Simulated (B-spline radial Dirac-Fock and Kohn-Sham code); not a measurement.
Calculated with an atomic code on a B-spline grid, using Dirac-Fock (average of configuration) total-energy differences with a finite nucleus, the Breit interaction including its frequency dependence, and self-energy and vacuum-polarisation corrections. Free neutral atoms.

Q: Order these X-ray lines by photon energy, lowest first.
A. Lr Lβ15
B. Hg Lγ3
C. Ac Lγ5
D. Pb Lβ6
E. Cm Lβ15
F. Pb Lγ2

A: D (12135.2 eV), B (14268.2 eV), F (15097.3 eV), C (17805.9 eV), E (18045.4 eV), A (21162.8 eV).
